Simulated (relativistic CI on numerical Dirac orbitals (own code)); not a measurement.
**Energy levels of Cm⁷⁵⁺**

Calculated at this level of theory: Dirac-Coulomb-Breit CI, orbitals from a KLI potential per configuration, a model potential for QED, unscaled Slater integrals (own radial code, finite nucleus).

Configuration list (outside the closed core [Ne]): 3s²3p⁶3d³, 3s²3p⁵3d⁴, 3s3p⁶3d⁴, 3s²3p⁶3d²4s, 3s²3p⁶3d²4p, 3s²3p⁶3d²4d, 3s²3p⁵3d³4s, 3s²3p⁶3d²4f, 3s²3p⁵3d³4p, 3s²3p⁶3d4s4p, 3s3p⁶3d³4s, 3p⁶3d⁵, 3p⁵3d⁶, 3p⁵3d⁵4s, 3s²3p⁶3d4s², 3s²3p⁶4s²4p, 3s²3p⁶4s²4d, 3p⁶3d⁴4s, 3p⁵3d⁴4s². Double excitations out of closed p, d and f shells are left out; levels of such configurations are missing from the list, as are those of other unlisted configurations, and high levels can miss mixing partners. These lack a partner that the ground configuration has and come out too high: 3s²3p⁵3d³4p.

The lowest level is 3s²3p⁶3d³ ²D3/2, with 43 % of that term; Hund's rules for 3s²3p⁶3d³ give ⁴F with J = 3/2, of which the calculation keeps J, while another term leads.

```tsv
No.	Configuration	Term	J	E (10³ cm⁻¹)	%	Lifetime (s)	jj configuration (%)
1	3s²3p⁶3d³	²D	3/2	0.0	43		3d3/2^3 (100)
2	3s²3p⁶3d³	⁴F	5/2	1919.2	78	6.81e-09	3d3/2^2 3d5/2 (100)
3	3s²3p⁶3d³	⁴P	3/2	1987.9	38	8.73e-09	3d3/2^2 3d5/2 (100)
4	3s²3p⁶3d³	²H	9/2	2013.9	50		3d3/2^2 3d5/2 (100)
5	3s²3p⁶3d³	²G	7/2	2030.9	51	1.37e-05	3d3/2^2 3d5/2 (100)
6	3s²3p⁶3d³	⁴P	1/2	2050.2	55	2.39e-08	3d3/2^2 3d5/2 (100)
7	3s²3p⁶3d³	²D	5/2	2341.5	53	1.18e-07	3d3/2^2 3d5/2 (99)
8	3s²3p⁵3d⁴	²P°	3/2	3300.2	20	3.17e-11	3p3/2^3 3d3/2^4 (99)
9	3s²3p⁶3d³	⁴F	7/2	3931.3	73	4.14e-09	3d3/2 3d5/2^2 (100)
10	3s²3p⁶3d³	⁴F	9/2	3982.6	47	6.92e-09	3d3/2 3d5/2^2 (100)
11	3s²3p⁶3d³	⁴P	3/2	4056.8	40	3.84e-09	3d3/2 3d5/2^2 (100)
12	3s²3p⁶3d³	²H	11/2	4079.3	100	1.89e-08	3d3/2 3d5/2^2 (100)
13	3s²3p⁶3d³	²P	1/2	4090.0	55	5.64e-09	3d3/2 3d5/2^2 (100)
14	3s²3p⁶3d³	⁴P	5/2	4093.1	46	6.62e-09	3d3/2 3d5/2^2 (99)
15	3s²3p⁶3d³	²F	7/2	4197.0	73	1.47e-08	3d3/2 3d5/2^2 (100)
16	3s²3p⁶3d³	²F	5/2	4214.9	49	1.07e-08	3d3/2 3d5/2^2 (100)
17	3s²3p⁶3d³	²D	3/2	4463.5	85	9.17e-09	3d3/2 3d5/2^2 (100)
18	3s²3p⁵3d⁴	⁴D°	5/2	5145.4	30	2.85e-11	3p3/2^3 3d3/2^3 3d5/2 (99)
19	3s²3p⁵3d⁴	⁴P°	1/2	5233.5	27	1.35e-11	3p3/2^3 3d3/2^3 3d5/2 (99)
20	3s²3p⁵3d⁴	²D°	3/2	5241.8	25	4.23e-11	3p3/2^3 3d3/2^3 3d5/2 (99)
21	3s²3p⁵3d⁴	⁴F°	9/2	5253.9	26	3.68e-11	3p3/2^3 3d3/2^3 3d5/2 (99)
22	3s²3p⁵3d⁴	²F°	7/2	5262.7	27	3.06e-11	3p3/2^3 3d3/2^3 3d5/2 (99)
23	3s²3p⁵3d⁴	²H°	11/2	5283.9	31	6.16e-11	3p3/2^3 3d3/2^3 3d5/2 (99)
24	3s²3p⁵3d⁴	²F°	7/2	5334.3	21	2.34e-11	3p3/2^3 3d3/2^3 3d5/2 (99)
25	3s²3p⁵3d⁴	²F°	5/2	5400.6	24	1.83e-11	3p3/2^3 3d3/2^3 3d5/2 (99)
26	3s²3p⁵3d⁴	⁴D°	3/2	5459.5	21	1.92e-11	3p3/2^3 3d3/2^3 3d5/2 (98)
27	3s²3p⁵3d⁴	²G°	9/2	5485.7	32	6.69e-11	3p3/2^3 3d3/2^3 3d5/2 (99)
28	3s²3p⁵3d⁴	⁴D°	5/2	5487.0	24	4.12e-11	3p3/2^3 3d3/2^3 3d5/2 (99)
29	3s²3p⁵3d⁴	²F°	7/2	5537.6	25	4.05e-11	3p3/2^3 3d3/2^3 3d5/2 (99)
30	3s²3p⁵3d⁴	⁴D°	1/2	5735.1	41	2.59e-13	3p3/2^3 3d3/2^3 3d5/2 (99)
31	3s²3p⁵3d⁴	²F°	5/2	5782.4	41	2.29e-13	3p3/2^3 3d3/2^3 3d5/2 (99)
32	3s²3p⁵3d⁴	²D°	3/2	5857.9	40	2.04e-13	3p3/2^3 3d3/2^3 3d5/2 (99)
33	3s²3p⁶3d³	²G	9/2	6006.2	46	3.73e-09	3d5/2^3 (100)
34	3s²3p⁶3d³	²P	3/2	6174.5	46	3.63e-09	3d5/2^3 (100)
35	3s²3p⁶3d³	²D	5/2	6289.3	56	3.36e-09	3d5/2^3 (99)
36	3s²3p⁵3d⁴	⁶D°	7/2	7102.8	29	1.45e-11	3p3/2^3 3d3/2^2 3d5/2^2 (98)
37	3s²3p⁵3d⁴	⁶D°	9/2	7110.2	26	3.77e-11	3p3/2^3 3d3/2^2 3d5/2^2 (99)
38	3s²3p⁵3d⁴	⁴G°	11/2	7169.6	33	3.55e-11	3p3/2^3 3d3/2^2 3d5/2^2 (99)
39	3s²3p⁵3d⁴	⁴P°	1/2	7176.2	32	3.30e-11	3p3/2^3 3d3/2^2 3d5/2^2 (100)
40	3s²3p⁵3d⁴	⁴F°	3/2	7182.3	23	9.49e-12	3p3/2^3 3d3/2^2 3d5/2^2 (99)
41	3s²3p⁵3d⁴	⁴I°	13/2	7209.0	46	4.36e-11	3p3/2^3 3d3/2^2 3d5/2^2 (100)
42	3s²3p⁵3d⁴	⁶P°	5/2	7209.2	24	2.74e-11	3p3/2^3 3d3/2^2 3d5/2^2 (99)
43	3s²3p⁵3d⁴	²K°	15/2	7230.2	56	5.91e-05	3p3/2^3 3d3/2^2 3d5/2^2 (100)
44	3s²3p⁵3d⁴	⁴G°	11/2	7247.8	31	6.98e-11	3p3/2^3 3d3/2^2 3d5/2^2 (100)
45	3s²3p⁵3d⁴	⁴F°	7/2	7249.3	22	8.31e-12	3p3/2^3 3d3/2^2 3d5/2^2 (100)
46	3s²3p⁵3d⁴	²G°	9/2	7272.6	28	2.64e-11	3p3/2^3 3d3/2^2 3d5/2^2 (99)
47	3s²3p⁵3d⁴	⁴F°	7/2	7289.2	26	9.16e-12	3p3/2^3 3d3/2^2 3d5/2^2 (98)
48	3s²3p⁵3d⁴	⁴F°	5/2	7313.9	22	1.17e-11	3p3/2^3 3d3/2^2 3d5/2^2 (99)
49	3s²3p⁵3d⁴	²H°	9/2	7324.3	40	9.39e-12	3p3/2^3 3d3/2^2 3d5/2^2 (99)
50	3s²3p⁵3d⁴	⁴D°	5/2	7337.3	37	2.97e-12	3p3/2^3 3d3/2^2 3d5/2^2 (99)
51	3s²3p⁵3d⁴	⁴P°	3/2	7340.1	28	5.99e-12	3p3/2^3 3d3/2^2 3d5/2^2 (98)
52	3s²3p⁵3d⁴	²I°	13/2	7348.2	57	5.51e-11	3p3/2^3 3d3/2^2 3d5/2^2 (100)
53	3s²3p⁵3d⁴	⁴D°	7/2	7376.0	34	3.14e-12	3p3/2^3 3d3/2^2 3d5/2^2 (99)
54	3s²3p⁵3d⁴	²H°	11/2	7384.4	56	2.86e-12	3p3/2^3 3d3/2^2 3d5/2^2 (100)
55	3s²3p⁵3d⁴	²G°	9/2	7385.6	35	3.15e-12	3p3/2^3 3d3/2^2 3d5/2^2 (99)
56	3s²3p⁵3d⁴	²F°	5/2	7390.3	36	3.81e-12	3p3/2^3 3d3/2^2 3d5/2^2 (99)
57	3s²3p⁵3d⁴	²D°	3/2	7437.1	35	2.98e-12	3p3/2^3 3d3/2^2 3d5/2^2 (99)
58	3s²3p⁵3d⁴	⁴G°	7/2	7515.6	26	6.75e-13	3p3/2^3 3d3/2^2 3d5/2^2 (99)
59	3s²3p⁵3d⁴	⁴G°	11/2	7526.0	47	1.34e-12	3p3/2^3 3d3/2^2 3d5/2^2 (100)
60	3s²3p⁵3d⁴	²D°	3/2	7552.3	26	8.17e-13	3p3/2^3 3d3/2^2 3d5/2^2 (99)
61	3s²3p⁵3d⁴	²H°	9/2	7566.8	31	8.13e-13	3p3/2^3 3d3/2^2 3d5/2^2 (99)
62	3s²3p⁵3d⁴	²F°	5/2	7592.5	36	1.19e-12	3p3/2^3 3d3/2^2 3d5/2^2 (99)
63	3s²3p⁵3d⁴	⁴D°	1/2	7595.8	55	5.78e-12	3p3/2^3 3d3/2^2 3d5/2^2 (98)
64	3s²3p⁵3d⁴	⁴D°	3/2	7626.8	26	1.93e-12	3p3/2^3 3d3/2^2 3d5/2^2 (99)
65	3s²3p⁵3d⁴	⁴F°	5/2	7630.4	30	1.57e-12	3p3/2^3 3d3/2^2 3d5/2^2 (99)
66	3s²3p⁵3d⁴	²G°	7/2	7639.1	28	5.74e-12	3p3/2^3 3d3/2^2 3d5/2^2 (99)
67	3s²3p⁵3d⁴	²H°	11/2	7659.6	50	1.06e-12	3p3/2^3 3d3/2^2 3d5/2^2 (99)
68	3s²3p⁵3d⁴	⁴F°	9/2	7715.8	44	2.15e-12	3p3/2^3 3d3/2^2 3d5/2^2 (100)
69	3s²3p⁵3d⁴	⁴D°	3/2	7748.7	32	2.40e-13	3p3/2^3 3d3/2^2 3d5/2^2 (99)
70	3s²3p⁵3d⁴	²F°	7/2	7770.3	29	4.94e-13	3p3/2^3 3d3/2^2 3d5/2^2 (99)
```

Energies count from the lowest computed level; ° marks odd parity; lifetimes are radiative, by E1, M1, E2, M2, E3 decay to levels of this space only; some are left blank where a channel outside the calculation adds to the decay or the decay crosses a small, uncertain gap. Filled j subshells are mostly left out of the jj labels.

The mean weight of the leading LS term, summed over parents, in these 70 levels is 39 %, and that of the leading jj configuration (from the same eigenvectors) 99 %, so jj coupling describes them better and the LS labels are nominal.

At this charge energies of transitions that change n are usually good to better than 1 %, and those within a shell (Δn = 0) to a few per cent.

LS names give the leading component of a level, which can be under half, so a name can repeat, a term be missing and a line seem to break the LS rules.

The run behind this needed 2.1 s of wall time on one thread of Arm Neoverse N1. The host was shared, so the time is rough.
